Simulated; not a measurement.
Pa LXXV, 17 electrons, occupied as [Ne] 3s2 3p5. Calculated with a radial shooting solver on a logarithmic mesh with Libxc functionals: non-relativistic Kohn-Sham, LB94 model potential, spin-polarised, spherical densities, point nucleus; open shells are filled with parallel spins first (spin-orbit coupling, left out, can overturn this in heavy ions); relativity is left out, which matters for an element this heavy. Some entries of the table are withheld. Estimate them.

| orbital | occ. | eigenvalue (hartree) | <r> (bohr) | r(max) (bohr) |
|---|---|---|---|---|
| 1s up | 1 | -3851.258 | 0.01660 | 0.01103 |
| 1s down | 1 | -3851.258 | 0.01660 | 0.01103 |
| 2s up | 1 | -852.7620 | (1) | 0.05940 |
| 2s down | 1 | -852.7282 | (2) | 0.05941 |
| 2p up | 3 | -834.9165 | 0.05798 | 0.04596 |
| 2p down | 3 | -834.7964 | 0.05799 | 0.04597 |
| 3s up | 1 | -351.6165 | 0.1617 | (3) |
| 3s down | 1 | -351.2985 | 0.1617 | (4) |
| 3p up | 3 | -344.5128 | (5) | 0.1439 |
| 3p down | 2 | -344.2358 | (6) | 0.1439 |

Answer. 
(1) 2s up <r> (bohr): 0.06877
(2) 2s down <r> (bohr): 0.06878
(3) 3s up r(max) (bohr): 0.1545
(4) 3s down r(max) (bohr): 0.1545
(5) 3p up <r> (bohr): 0.1521
(6) 3p down <r> (bohr): 0.1520

Timing: the calculation behind this needed 0.08 s (wall time) on one thread (processor not recorded).
